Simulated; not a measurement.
Gas-phase electronic energies from the program, PBE0-D4/def2-TZVP geometries. CBS: MP2 limit from def2 TZ/QZ plus the TZ coupled-cluster correction, frozen cores. This one scheme is used for every species. Functionals use def2-TZVPP. HSE06 is defined as in plane-wave codes. For Ge outer-core shells are correlated without core-valence functions, which leaves a few kJ/mol of doubt a bond. Scalar relativity is left out up to krypton. Each species was taken in one conformer, which may not be the lowest.

Consider the ligand exchange at a Ge–N bond: `[GeH3]/[N]=C1\O[SiH2]1` + `O=CO` → `O=C[O][GeH3]` + `N=C1O[SiH2]1`.

Task: Is it downhill or uphill in electronic energy at CCSD(T)/CBS, and by how much? (An estimate is asked.)

Result: The calculation gave: Downhill: ΔE = -20.5 kJ/mol.

Task: What do these levels give: r2SCAN-D4, B97M-V, PBE-QIDH, PBE0, HSE06, BHLYP, CAM-B3LYP, CCSD(T)/def2-SVP, HF/def2-TZVPP, SCS-MP2/def2-TZVPP, CCSD/def2-TZVPP, CCSD/CBS(def2)? (An estimate is asked.)

Result: The calculation gave: r2SCAN-D4 -23.1, B97M-V -25.6, PBE-QIDH -19.5, PBE0 -20.8, HSE06 -20.5, BHLYP -24.8, CAM-B3LYP -24.7, CCSD(T)/def2-SVP -19.7, HF/def2-TZVPP -26.8, SCS-MP2/def2-TZVPP -19.2, CCSD/def2-TZVPP -21.7, CCSD/CBS(def2) -21.7 kJ/mol.

Largest T1 diagnostic among the species: 0.017.

In def2-TZVPP, CCSD(T) changes the Hartree–Fock value by +6.3 kJ/mol (the triples alone add +1.2 kJ/mol) and MP2 changes it by +10.7 kJ/mol. Leaving LDA and LC-ωPBE aside and taking each functional with its dispersion term where it has one, the values, not all of them listed here, spread over 8.2 kJ/mol, from B97M-V to revPBE-D4.

Wall-clock times of runs on species here (5 to 10 atoms): revPBE-D4/def2-TZVPP single point (4 runs), 1.1 to 2.5 s each; PBE0-D4/def2-TZVPP single point (4 runs), 1.6 to 4 s each; B97M-V/def2-TZVPP single point (4 runs), 3.7 to 9.5 s each; PBE0-D4/def2-TZVP vibrational analysis (4 runs), 51 s to 3.2 min each. They ran on 2 to 4 threads of various AMD EPYC, Arm Neoverse and Intel Xeon processors (where recorded). Some hosts were shared, and the program was a development build.
